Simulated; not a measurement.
All-electron atom: the bismuth ion Bi4+ in [Xe] 4f14 5d8 6s1 6p2 (not the ground configuration). Method: scalar-relativistic Kohn-Sham, AM05, spin-polarised, spherical densities, finite nucleus; open shells are filled with parallel spins first (spin-orbit coupling, left out, can overturn this in heavy ions); Fermi nuclear charge, rms radius 5.5211 fm; computed with a radial shooting solver on a logarithmic mesh with Libxc functionals.

Radial electron density D(r) = 4 pi r^2 rho(r):

r (bohr),D(r) (e/bohr),spin D(r)
0.000815,9.745,0.00138
0.0009488,12.15,0.00171
0.001096,14.91,0.00209
0.001276,18.44,0.00257
0.001485,22.69,0.00315
0.001715,27.45,0.00378
0.001997,33.36,0.00455
0.002306,39.83,0.00538
0.002684,47.60,0.00635
0.003125,56.30,0.00739
0.003609,65.27,0.00842
0.004201,75.27,0.00949
0.004852,84.89,0.0104
0.005649,94.68,0.0113
0.006576,103.4,0.0118
0.007595,110.1,0.0121
0.008841,114.7,0.0121
0.01021,116.4,0.0120
0.01189,115.3,0.0121
0.01384,111.7,0.0130
0.01598,107.3,0.0153
0.01861,103.7,0.0203
0.02149,103.4,0.0284
0.02501,108.3,0.0407
0.02912,119.1,0.0566
0.03363,133.1,0.0735
0.03915,147.7,0.0912
0.04521,156.7,0.107
0.05264,156.7,0.125
0.06128,147.0,0.152
0.07077,133.8,0.195
0.08239,124.4,0.261
0.09591,126.3,0.328
0.1108,137.1,0.353
0.129,147.6,0.292
0.1489,145.0,0.153
0.1734,125.6,0.0109
0.2018,100.0,0.0267
0.2331,85.59,0.262
0.2714,87.63,0.616
0.3134,97.22,0.788
0.3648,99.19,0.606
0.4247,85.23,0.213
0.4905,63.49,0.0527
0.571,43.34,0.417
0.6595,32.53,1.15
0.7677,27.67,1.89
0.8938,24.19,2.23
1.032,19.57,2.24
1.202,13.86,2.23
1.388,9.200,2.36
1.616,5.841,2.53
1.881,3.800,2.45
2.172,2.507,2.02
2.529,1.466,1.33
2.92,0.7420,0.710
3.4,0.2846,0.279
3.958,0.08164,0.0810
4.571,0.01838,0.0183
5.321,0.002621,0.00262
6.145,0.0002753,0.000275

D(r) has 4 maxima, at r = 0.0104, 0.0490, 0.135, 0.345 bohr, and minima at 0.0203, 0.0871, 0.247 bohr, inside which lie 1.88, 11.00, 30.12 electrons.

Time and hardware: the calculation behind this took 0.3 s on one thread (processor not recorded).
